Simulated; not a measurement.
The numbers below are computed, except where a source is named.
Species: C2+. Configuration: [He] 2s2. Code: a radial shooting solver on a logarithmic mesh with Libxc functionals. Model: non-relativistic Kohn-Sham, PBEsol, spin-polarised, spherical densities, point nucleus.

Radial electron density D(r) = 4 pi r^2 rho(r):

| r (bohr) | D(r) (e/bohr) |
|---|---|
| 0.01385 | 0.2647 |
| 0.01692 | 0.3807 |
| 0.02067 | 0.5429 |
| 0.02525 | 0.7667 |
| 0.03108 | 1.084 |
| 0.03796 | 1.489 |
| 0.04637 | 2.009 |
| 0.05664 | 2.651 |
| 0.06917 | 3.407 |
| 0.08517 | 4.271 |
| 0.104 | 5.098 |
| 0.1271 | 5.798 |
| 0.1552 | 6.219 |
| 0.1895 | 6.212 |
| 0.2315 | 5.692 |
| 0.285 | 4.654 |
| 0.3482 | 3.390 |
| 0.4252 | 2.193 |
| 0.5194 | 1.377 |
| 0.6344 | 1.089 |
| 0.7748 | 1.233 |
| 0.954 | 1.525 |
| 1.165 | 1.616 |
| 1.423 | 1.375 |
| 1.738 | 0.9060 |
| 2.123 | 0.4468 |
| 2.593 | 0.1590 |
| 3.193 | 0.03617 |
| 3.9 | 0.005406 |
| 4.763 | 0.0004591 |

D(r) has 2 maxima, at r = 0.171, 1.12 bohr, and minima at 0.645 bohr, inside which lie 2.06 electrons.

Cost: the calculation behind this took 0.06 s of wall time on one thread (processor not recorded).
